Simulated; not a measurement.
Results of a calculation; reference values are marked as such.
S III, 14 electrons, occupied as [Ne] 3s2 3p2 (the NIST ground configuration).

Code: a radial shooting solver on a logarithmic mesh with Libxc functionals. Model: scalar-relativistic Kohn-Sham, exchange-only LDA, spin-polarised, spherical densities, finite nucleus; open shells are filled with parallel spins first; Fermi nuclear charge, rms radius 3.2611 fm.

Energy parts (eV):
total: -10761.962
kinetic: 10816.796
electron-nucleus: -25412.581
Hartree: 4443.733
exchange: -609.910

Orbitals (lengths in bohr, moments of r in powers of bohr; r(90%) holds 90 % of the orbital's charge):
| orbital | occ. | eigenvalue (eV) | <r^2> | <1/r> | r(90%) |
|---|---|---|---|---|---|
| 1s up | 1 | -2421.034 | 0.01270 | 15.61 | 0.174 |
| 1s down | 1 | -2420.636 | 0.01270 | 15.62 | 0.174 |
| 2s up | 1 | -234.5149 | 0.2756 | 3.054 | 0.755 |
| 2s down | 1 | -234.0275 | 0.2746 | 3.056 | 0.753 |
| 2p up | 3 | -180.3491 | 0.2459 | 2.957 | 0.740 |
| 2p down | 3 | -179.7521 | 0.2448 | 2.959 | 0.738 |
| 3s up | 1 | -39.2172 | 2.865 | 0.8745 | 2.36 |
| 3s down | 1 | -35.9847 | 2.908 | 0.8728 | 2.38 |
| 3p up | 2 | -27.9071 | 3.628 | 0.7670 | 2.69 |
| 3p down | 0 | -24.7928 | 3.781 | 0.7572 | 2.76 |
| 3d up | 0 | -12.9957 | 6.721 | 0.5270 | 3.78 |
| 3d down | 0 | -10.5142 | 8.358 | 0.4877 | 4.27 |
| 4s up | 0 | -11.3865 | 17.54 | 0.3450 | 5.70 |
| 4s down | 0 | -10.2840 | 19.77 | 0.3217 | 6.07 |
| 4p up | 0 | -8.5993 | 24.20 | 0.2952 | 6.73 |
| 4p down | 0 | -7.8004 | 28.00 | 0.2719 | 7.25 |
| 4f up | 0 | -3.7605 | 63.58 | 0.1561 | 11.2 |
| 4f down | 0 | -3.5464 | 77.36 | 0.1384 | 12.2 |

The highest occupied level is 3p up at -27.907 eV. For comparison, the ionisation energy in NIST's Atomic Spectra Database is 34.86 eV (semi-empirical). In exact Kohn-Sham theory the highest level is minus the ionisation energy, but local and semilocal functionals leave it too shallow, through self-interaction and a potential that decays too fast; potentials with the right tail come closer. Spin moment in Bohr magnetons: 2. The spin density at the nucleus is -0.3097 e/bohr^3 (1s -0.2416, 2s -0.0665, 3s -0.0016). Summed over all electrons, <r^2> = 15.08 bohr^2, which gives a Langevin (diamagnetic) susceptibility term of -11.9 x 10^-6 cm^3/mol. The electron density at the nucleus is 2934 e/bohr^3 (large components only).

The run behind this took 0.14 s of wall time on one thread (processor not recorded).
